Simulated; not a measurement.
The gradient vanishes at this geometry of F2Sr (charge +1), reached from a start meant as [SrF2]+, here in pieces FSr + F (point group C∞v).

```xyz
3

Sr     0.2580    -1.5356     1.3494
F     -0.2624     1.5618    -1.3724
F      0.0044    -0.0262     0.0230
```
Charge +1, spin multiplicity 2.

**Question.** Is this stationary point a minimum or a saddle point for PBE/def2-TZVP with def2 ECPs, unrestricted as run? Give the evidence from the Hessian.

**Answer.** Saddle of order 2, 52i, 52i cm⁻¹. Harmonic wavenumbers (cm⁻¹): 52i, 52i, 171, 566. The lowest imaginary mode moves mainly F3, F2. Stepping along it and relaxing lowers the energy by 28.3 kcal/mol: it rearranges (formed Sr1–F2), and the point group is then C2v (minimum). At the final point <S²> = 0.75. Spin–orbit coupling is left out, which matters for heavy atoms. At the first point: Which piece holds the charge and spin is not read from the run.
